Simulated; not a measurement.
Reactions of CBCl$_{2}$F$_{3}$ (`FC(F)(F)B(Cl)Cl`).

Computed with an electronic-structure code on PBE0-D4/def2-TZVP structures; ΔE is electronic, products minus reactants. CCSD(T)/CBS adds triple-zeta CCSD(T) − MP2 to the extrapolated MP2 energy (def2 sets, frozen cores). This one scheme is used for every species. Elements past krypton have def2 core potentials. For Ge, In, Se outer-core shells are correlated without core-valence functions, which leaves a few kJ/mol of doubt a bond. Scalar relativity is left out up to krypton. Each species was taken in one conformer, which may not be the lowest.

Order these by ΔE at CCSD(T)/CBS, lowest first. (Estimate.)
A. `FC(F)(F)B(Cl)Cl` + `C#CC` → `CC#CC(F)(F)F` + `ClBCl`
B. `FC(F)(F)B(Cl)Cl` + `[Cl][Ge]([Cl])([Cl])[SeH]` → `ClB(Cl)[SeH]` + `F[C](F)(F)[Ge]([Cl])([Cl])[Cl]`
C. `FC(F)(F)B(Cl)Cl` + H₂O → `OB(Cl)Cl` + trifluoromethane
D. `FC(F)(F)B(Cl)Cl` + `[OH][InH][SH]` → `[OH][InH][B](Cl)Cl` + `FC(F)(F)S`
E. `FC(F)(F)B(Cl)Cl` + `C#CO[SiH3]` → `[SiH3]OB(Cl)Cl` + `C#CC(F)(F)F`
F. `FC(F)(F)B(Cl)Cl` + HCl → boron trichloride + trifluoromethane
G. `FC(F)(F)B(Cl)Cl` + H₂O → `OC(F)(F)F` + `ClBCl`

E (-210.6 kJ/mol), C (-154.7 kJ/mol), F (-101.7 kJ/mol), G (-0.2 kJ/mol), A (+9.6 kJ/mol), B (+20.5 kJ/mol), D (+134.5 kJ/mol).

Largest T1 diagnostic: 0.016, for `[OH][InH][B](Cl)Cl`.

Wall times of runs on species here: PBE0-D4/def2-TZVP vibrational analysis (18 runs), 0.8 s to 2.6 min each. They ran on 2 to 4 threads of various AMD EPYC, Arm Neoverse and Intel Xeon processors (where recorded), plus one NVIDIA H100 GPU for one of the runs. Some shared hosts and GPUs; development build.
